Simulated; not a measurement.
Reactions of C₂H₂BF (`C#CBF`).

Program: an electronic-structure code. Geometries: PBE0-D4/def2-TZVP. ΔE: electronic, gas phase. CCSD(T)/CBS is the MP2 limit (def2-TZVPP, def2-QZVPP) plus CCSD(T) − MP2 in def2-TZVPP, frozen cores. This one scheme is used for every species. For Ge, Se outer-core shells are correlated without core-valence functions, which leaves a few kJ/mol of doubt a bond. Scalar relativity is left out up to krypton. One conformer a species, not always the lowest. Close contacts that the SMILES don't draw, and that count in the energies: Se···B 2.28 Å in `C#CB[SiH2][SeH]`.

```json
{"reaction": "`C#CBF` + `C[C@@H]1N[Si@@H]1F` → `C#CB(F)F` + `CC1N[SiH2]1`", "CCSD(T)/CBS(def2) (eV)": "-0.10"}
{"reaction": "`C#CBF` + `C=N` → `C#CBN=C` + H–F", "CCSD(T)/CBS(def2) (eV)": "0.31"}
{"reaction": "`C#CBF` + `C[O][Ge]([CH3])([OH])[Cl]` → `C#CB(C)F` + `[CH3][Ge]([OH])([OH])[Cl]`", "CCSD(T)/CBS(def2) (eV)": "-1.14"}
{"reaction": "`C#CBF` + `S=COCS` → `FBOCS` + `C#CC=S`", "CCSD(T)/CBS(def2) (eV)": "-1.11"}
{"reaction": "`C#CBF` + `CBC` → `C#CBBC` + fluoromethane", "CCSD(T)/CBS(def2) (eV)": "?"}
{"reaction": "`C#CBF` + `B[SiH2]OC[SiH3]` → `B[SiH2]OBF` + `C#CC[SiH3]`", "CCSD(T)/CBS(def2) (eV)": "-2.02"}
{"reaction": "`C#CBF` + `C[SiH](N)O` → `C[SiH](N)BF` + `C#CO`", "CCSD(T)/CBS(def2) (eV)": "3.10"}
{"reaction": "`C#CBF` + `C=C(C)C=O` → `O=CBF` + `C#CC(=C)C`", "CCSD(T)/CBS(def2) (eV)": "0.85"}
{"reaction": "`C#CBF` + `SB[SiH2][SeH]` → `C#CB[SiH2][SeH]` + `FBS`", "CCSD(T)/CBS(def2) (eV)": "?"}
{"reaction": "`C#CBF` + PH₃ → `C#CBP` + H–F", "CCSD(T)/CBS(def2) (eV)": "?"}
```

**Question.** Fill in the missing values. (Estimate.)

**Answer.** Computed: `C#CBF` + `CBC` → `C#CBBC` + fluoromethane: +2.58 eV; `C#CBF` + `SB[SiH2][SeH]` → `C#CB[SiH2][SeH]` + `FBS`: +0.14 eV; `C#CBF` + PH₃ → `C#CBP` + H–F: +1.09 eV.

Largest T1 diagnostic: 0.017, for `C#CBP`.

Wall-clock times of runs on species here (2 to 14 atoms): PBE0-D4/def2-TZVPP single point (30 runs), 0.15 to 7.5 s each on 2 to 4 threads, plus one NVIDIA H100 GPU for one of the runs; PBE0-D4/def2-TZVP vibrational analysis (26 runs), 1.2 s to 7.4 min each on 2 to 4 threads. They ran on various AMD EPYC, Arm Neoverse and Intel Xeon processors (where recorded). Some hosts and some GPUs were shared, and the program was a development build.
